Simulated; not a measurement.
All-electron atom: C2+ in [He] 2s2. All-electron calculation, scalar-relativistic Kohn-Sham, PW91, spin-polarised, spherical densities, finite nucleus; Fermi nuclear charge, rms radius 2.4702 fm. Program: a radial shooting solver on a logarithmic mesh with Libxc functionals.

Normalised radial functions P(r) = r R(r), r in bohr:

r	1s	2s
0.01385	0.3544	0.0927
0.01692	0.4249	0.1111
0.02067	0.5073	0.1325
0.02525	0.6027	0.1574
0.03083	0.7117	0.1856
0.03766	0.8343	0.2172
0.046	0.9693	0.2517
0.05618	1.1139	0.2881
0.06862	1.2634	0.3247
0.08382	1.4102	0.3588
0.1024	1.5440	0.3868
0.126	1.6550	0.4036
0.154	1.7190	0.4015
0.188	1.7256	0.3739
0.2297	1.6626	0.3134
0.2805	1.5247	0.2137
0.3426	1.3175	0.0721
0.4185	1.0597	-0.1081
0.5111	0.7819	-0.3152
0.6243	0.5196	-0.5283
0.7625	0.3053	-0.7194
0.9314	0.1547	-0.8542
1.138	0.0653	-0.8997
1.401	0.0210	-0.8367
1.711	0.0054	-0.6845
2.089	0.0010	-0.4856
2.552	0.0001	-0.2944
3.117	0.0000	-0.1495
3.807	0.0000	-0.0594
4.65	0.0000	-0.0176

1s: eigenvalue -308.93 eV, 0 radial nodes, <r> = 0.270 bohr, 90 % of the charge inside 0.484 bohr. 2s: eigenvalue -40.443 eV, 1 radial node at r = 0.373 bohr, <r> = 1.36 bohr, 90 % of the charge inside 2.11 bohr.

The run behind this took 0.12 s on one thread of Arm Neoverse N1. The host was shared with other jobs, which can slow a run.
